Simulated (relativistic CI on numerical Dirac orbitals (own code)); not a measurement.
## What each ingredient does to the levels of Lr LXXIX

Base calculation: Dirac-Coulomb-Breit CI, orbitals from a KLI potential per configuration, model QED, unscaled Slater integrals.

Configurations in the expansion (outside the closed core [Ne]): 3s2 3p6 3d7, 3s2 3p5 3d8, 3s2 3p4 3d9, 3s 3p6 3d8, 3p6 3d9, 3s 3p5 3d9, 3s2 3p6 3d6 4s, 3s2 3p6 3d6 4p, 3s2 3p4 3d8 4s, 3s2 3p6 3d6 4d, 3s2 3p5 3d7 4s, 3s2 3p6 3d6 4f, 3s2 3p4 3d8 4p, 3s2 3p6 3d5 4s2, 3s2 3p5 3d7 4p, 3s2 3p6 3d6 5s. Levels of other configurations are missing.

The lowest level and the first level of each name with at least 55 % of one term (blank where a level has no safe partner in the second run):

| Level | Base (eV) | Shift (eV) |
| --- | --- | --- |
| 3s2 3p6 3d7 4F_9/2 | 0.00 | 0.00 |
| 3s2 3p6 3d7 4F_7/2 | 325.83 | +0.59 |
| 3s2 3p6 3d7 2H_11/2 | 345.66 | -1.96 |
| 3s2 3p6 3d7 2F_7/2 | 359.83 | -2.87 |
| 3s2 3p6 3d7 2F_5/2 | 365.38 | -3.34 |
| 3s2 3p6 3d7 2D_3/2 | 395.98 | -5.99 |
| 3s2 3p6 3d7 4F_5/2 | 661.45 | +0.18 |
| 3s2 3p5 3d8 4G°_11/2 | 863.36 | +3.85 |
| 3s2 3p5 3d8 4F°_9/2 | 891.90 | +1.05 |
| 3s2 3p5 3d8 2P°_1/2 | 912.45 | -0.60 |
| 3s2 3p5 3d8 2P°_3/2 | 936.26 | -2.72 |
| 3s2 3p5 3d8 4G°_9/2 | 1200.12 | +2.52 |
| 3s2 3p5 3d8 2H°_11/2 | 1229.07 | -0.79 |
| 3s2 3p5 3d8 2G°_9/2 | 1261.08 | -3.61 |
| 3s2 3p5 3d8 2F°_5/2 | 1281.62 | -5.30 |
| 3s2 3p5 3d8 4D°_1/2 | 1570.69 | -1.88 |
| 3s2 3p4 3d9 4F_9/2 | 1784.65 | +2.64 |
| 3s2 3p4 3d9 2P_1/2 | 1801.08 | +1.36 |
| 3s2 3p4 3d9 2D_5/2 | 1829.86 | -1.53 |
| 3s2 3p4 3d9 4P_1/2 | 2148.43 | -1.30 |
| 3s2 3p4 3d9 2D_3/2 | 2180.88 | -4.51 |

At this charge energies of transitions that change n are usually good to better than 1 %, and those within a shell (Δn = 0) to a few per cent.

Q: One thing was changed in a second run, which moved the levels as shown. Which?
A. only the first 3 configurations
B. Breit term removed
C. QED terms removed
D. valence Slater integrals scaled by 0.9
E. configuration mixing switched off

A: D. Valence Slater integrals scaled by 0.9. Scaling acts on the splittings between terms and on the mixing, and leaves the fine structure of pure LS terms nearly alone; in jj coupling it moves the levels of one term differently.

LS names give the leading component of a level, which can be under half, so a name can repeat, a term be missing and a line seem to break the LS rules.

Of two timed runs behind this, the shorter needed 1.9 s of wall time and the longer 2 s, on one thread (processor not recorded).
